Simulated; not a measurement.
Q: All-electron atom: Cm V in [Rn] 5f6. Calculated with a radial shooting solver on a logarithmic mesh with Libxc functionals: Dirac Kohn-Sham, LDA (Slater exchange, VWN5 correlation), spin-unpolarised, spherical densities, finite nucleus; open shells fill j = l - 1/2 first; Fermi nuclear charge, rms radius 5.8153 fm. Some entries of the table are withheld. Estimate them.

orbital,occ.,eigenvalue (Ry),<r^2> (bohr^2)
1s1/2,2,-9430.558,0.0002322
2s1/2,2,-1793.157,0.003394
2p1/2,2,(1),0.002311
2p3/2,4,(2),0.003470
3s1/2,2,-461.2329,0.02199
3p1/2,2,-433.8950,0.01963
3p3/2,4,-352.8432,0.02570
3d3/2,4,-309.1506,0.01917
3d5/2,6,-293.0985,0.02077
4s1/2,2,(3),0.1010
4p1/2,2,-110.1543,0.1001
4p3/2,4,-88.54783,0.1267
4d3/2,4,-68.42530,0.1246
4d5/2,6,-64.50855,0.1328
4f5/2,6,-37.98755,0.1232
4f7/2,8,-36.92966,0.1272
5s1/2,2,-30.28563,0.4212
5p1/2,2,-25.20476,0.4521
5p3/2,4,-19.78164,0.5726
5d3/2,4,-12.28968,0.7043
5d5/2,6,-11.47709,0.7541
6s1/2,2,-6.93631,1.960
6p1/2,2,-5.38072,2.373
6p3/2,4,-4.41689,3.098
5f5/2,6,-3.42293,1.550
5f7/2,0,-3.31090,1.623

A: 
(1) 2p1/2 eigenvalue (Ry): -1734.494
(2) 2p3/2 eigenvalue (Ry): -1386.548
(3) 4s1/2 eigenvalue (Ry): -122.7406

Run time: the calculation behind this needed 0.18 s (wall time) on one thread (processor not recorded).
